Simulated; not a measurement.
`[NH2][SnH2][SiH2]O` + `OCF` → `O[SiH2]OCF` + `[NH2][SnH3]`  (cleavage of the Si–Sn bond)

Computed with an electronic-structure code on PBE0-D4/def2-TZVP structures; ΔE is electronic, products minus reactants. CCSD(T)/CBS adds triple-zeta CCSD(T) − MP2 to the extrapolated MP2 energy (def2 sets, frozen cores). DFT in def2-TZVPP. Elements past krypton have def2 core potentials. For Sn outer-core shells are correlated without core-valence functions, which leaves a few kJ/mol of doubt a bond. One conformer a species, not always the lowest.

CCSD(T)/CBS gives -0.76 eV.

(1) Another level gave -0.82 eV. Which?
A. CCSD/def2-TZVPP
B. HF/def2-TZVPP
C. r2SCAN-D4/def2-TZVPP
D. MP2/def2-TZVPP

Largest T1 diagnostic among the species: 0.013.

Results:

(1) D. MP2/def2-TZVPP -0.82, CCSD/def2-TZVPP -0.88, r2SCAN-D4 -0.72, HF/def2-TZVPP -1.20 eV.

In def2-TZVPP, CCSD(T) changes the Hartree–Fock value by +0.37 eV (the triples alone add +0.06 eV) and MP2 changes it by +0.38 eV. The D4 term adds +0.05 eV with B3LYP and +0.02 eV with PBE0; it sums over pairs of atoms, weighted by their polarisabilities, and B3LYP, whose exchange is more repulsive, gets the larger term. From PBE to PBE0 (25 % exact exchange), in def2-TZVPP and without D4, ΔE moves by −0.11 eV.

B3LYP here is the variant with VWN-RPA as its local correlation; programs differ in this.

CCSD(T)/CBS has its own doubt, a few kJ/mol and more with outer-core shells, so smaller differences from it don't rank the levels.

Wall times of runs on species here (6 to 11 atoms): PBE0-D4/def2-TZVPP single point (4 runs), 0.9 to 3.9 s each; CCSD(T)/def2-TZVPP single point (4 runs), 7.5 s to 3.5 min each. They ran on 2 to 4 threads of Arm Neoverse N1 or Arm Neoverse V2 (where recorded). Some hosts were shared with other jobs. The program was a development build.
